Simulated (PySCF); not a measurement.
C₅H₁₄SSi.
Numbering: `[CH3:1][CH2:2][C@@H:3]([CH3:4])[CH2:5][S:6][SiH3:7]` (hydrogens: H8, H9, H10 on C1; H11, H12 on C2; H13 on C3; H14, H15, H16 on C4; H17, H18 on C5; H19, H20, H21 on Si7)

All values: PBE0/pcSseg-1 and B3LYP/def2-SVPD (PySCF, non-relativistic), on one gas-phase PBE0-D3(BJ)/def2-SVP geometry that isn't relaxed in the solvent. The solvent is an IEF-PCM continuum (cavity from Bondi-type radii × 1.2). Only the electrostatic response of the medium enters.

Gas phase at PBE0/pcSseg-1: HOMO -6.91 eV, LUMO 0.30 eV, dipole 1.83 D.

**Question.** What does the continuum do to the energy, the frontier levels and the dipole at PBE0/pcSseg-1 in tetrahydrofuran and dichloromethane?

**Answer.** 
```csv
solvent,ε,E(solvent) − E(gas) (kcal/mol),polarisation term (kcal/mol),distortion of the solute (kcal/mol),HOMO (eV),LUMO (eV),dipole (D)
tetrahydrofuran,7.426,-2.03,-2.32,0.29,-6.96,0.37,2.35
dichloromethane,8.93,-2.11,-2.43,0.32,-6.97,0.38,2.37
```

The first energy column is the sum of the next two and covers electrostatics alone. From tetrahydrofuran to dichloromethane the lowering changes by a factor 1.04, Onsager's factor (ε − 1)/(2ε + 1) by 1.04 and ε itself by 1.2.

**Question.** Which radius a makes the point-dipole formula ΔE = −[(ε − 1)/(2ε + 1)]·μ²/a³ give the value in dichloromethane, with the gas-phase dipole?

**Answer.** μ = 0.719 au and |ΔE| = 0.00337 Eh give a = 2.12 Å; the farthest nucleus lies 4.73 Å from the centroid of the nuclei, so such a sphere wouldn't even hold the nuclei. The formula assumes a rigid point dipole at the centre of a sphere.

**Question.** Which ESP-fitted charges (PBE0/pcSseg-1) respond most in dichloromethane (means over atoms taken as equivalent)?

**Answer.** 
| atoms | environment | gas (e) | solvent (e) | change |
| --- | --- | --- | --- | --- |
| S6 | sulfur bonded to C and Si | -0.256 | -0.316 | -0.060 |
| C3 | sp3 CH carbon | +0.602 | +0.633 | +0.031 |
| C4 | methyl carbon | -0.364 | -0.386 | -0.022 |
| Si7 | SiH3 silicon | +0.318 | +0.333 | +0.015 |
| C5 | sp3 carbon bound to sulfur | -0.507 | -0.496 | +0.011 |
| H17 | methylene hydrogen | +0.162 | +0.171 | +0.009 |

**Question.** Which Mayer bond orders change most in dichloromethane?

**Answer.** 
```json
{"bond": "C5–S6", "length (Å)": "1.833", "gas": "1.012", "solvent": "0.994", "change": "-0.018"}
{"bond": "S6–Si7", "length (Å)": "2.140", "gas": "0.973", "solvent": "0.957", "change": "-0.016"}
{"bond": "Si7–H20", "length (Å)": "1.495", "gas": "0.905", "solvent": "0.910", "change": "+0.005"}
{"bond": "Si7–H21", "length (Å)": "1.496", "gas": "0.918", "solvent": "0.923", "change": "+0.005"}
{"bond": "C2–C3", "length (Å)": "1.536", "gas": "1.038", "solvent": "1.042", "change": "+0.004"}
{"bond": "C5–H18", "length (Å)": "1.101", "gas": "0.933", "solvent": "0.929", "change": "-0.004"}
{"bond": "C3–C5", "length (Å)": "1.527", "gas": "0.965", "solvent": "0.967", "change": "+0.002"}
{"bond": "C4–H14", "length (Å)": "1.100", "gas": "0.956", "solvent": "0.958", "change": "+0.002"}
```

**Question.** How do the nuclear quadrupole coupling constants eQVzz/h respond in dichloromethane?

**Answer.** 
| nucleus | Q (barn) | gas (MHz) | solvent (MHz) | η gas | η solvent |
| --- | --- | --- | --- | --- | --- |
| 33S at S6 | -0.06781 | 36.47 | 35.16 | 0.80 | 0.80 |

Gas phase at B3LYP/def2-SVPD: HOMO -6.65 eV, LUMO -0.10 eV, dipole 1.75 D.

**Question.** What does the continuum do to the energy, the frontier levels and the dipole at B3LYP/def2-SVPD in dichloromethane?

**Answer.** 
```
        solvent     ε  E(solvent) − E(gas) (kcal/mol)  polarisation term (kcal/mol)  distortion of the solute (kcal/mol)  HOMO (eV)  LUMO (eV)  dipole (D)
dichloromethane  8.93                           -2.00                         -2.36                                 0.36      -6.69      -0.03        2.35
```

**Question.** How does the static polarisability (B3LYP/def2-SVPD, frozen core, with the continuum's full static response) change?

**Answer.** 
```
         medium  isotropic (au)  principal values (au)  ⟨r²⟩ of the electrons (bohr²)
            gas           112.3     98.9, 104.0, 134.1                         1627.0
dichloromethane           148.5    134.9, 143.7, 167.1                         1627.5
```

The isotropic value in dichloromethane is 1.32 times the gas-phase one; no cavity-field correction is applied. ⟨r²⟩ is taken about the centre of nuclear charge.

Hardware: Intel Xeon at 2.50 GHz, one thread, no GPU, shared host. Cost: 92 s, 1.2 GiB resident at most. This is the whole shielding run at PBE0/pcSseg-1 in dichloromethane, SCF included.

The values belong to the conformer `[CH3:1][CH2:2][C@@H:3]([CH3:4])[CH2:5][S:6][SiH3:7]`: C1–C2–C3–C4 -63°, C2–C3–C5–S6 173°, C3–C5–S6–Si7 -67°.
